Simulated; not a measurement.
The same ligand exchange along the group B, Al, Ga, In.

Isolated molecules relaxed with PBE0-D4/def2-TZVP; ΔE leaves out vibrations. CCSD(T)/CBS adds triple-zeta CCSD(T) − MP2 to the extrapolated MP2 energy (def2 sets, frozen cores). This one scheme is used for every species. Double bonds are as drawn, so ΔE can hold a change between cis and trans. DFT in def2-TZVPP. def2 core potentials past Kr. For Ga, In outer-core shells are correlated without core-valence functions, which leaves a few kJ/mol of doubt a bond. Scalar relativity is left out up to krypton. One conformer a species, not always the lowest.

| reaction | ωB97X-V (kJ/mol) | CCSD(T)/CBS(def2) (kJ/mol) |
| --- | --- | --- |
| `OB(Cl)O[SiH3]` + `C=NC=N` → `C=N/C=N/[SiH3]` + `OB(O)Cl` | 47 | 51 |
| `[OH][Al]([Cl])[O][SiH3]` + `C=NC=N` → `C=N/C=N/[SiH3]` + `[OH][Al]([OH])[Cl]` | 66 | 69 |
| `[OH][Ga]([Cl])[O][SiH3]` + `C=NC=N` → `C=N/C=N/[SiH3]` + `[OH][Ga]([OH])[Cl]` | 57 | 61 |
| `[OH][In]([Cl])[O][SiH3]` + `C=NC=N` → `C=N/C=N/[SiH3]` + `[OH][In]([OH])[Cl]` | 57 | 62 |

Largest T1 diagnostic: 0.016, for `[OH][In]([OH])[Cl]`.

Wall times of runs on species here (6 to 11 atoms): PBE0-D4/def2-TZVPP single point (10 runs), 1.9 to 10 s each; PBE0-D4/def2-TZVP vibrational analysis (7 runs), 77 s to 4.5 min each. They ran on 2 to 4 threads of various AMD EPYC, Arm Neoverse and Intel Xeon processors (where recorded). Some hosts were shared, so the times are rough. The program was a development build.
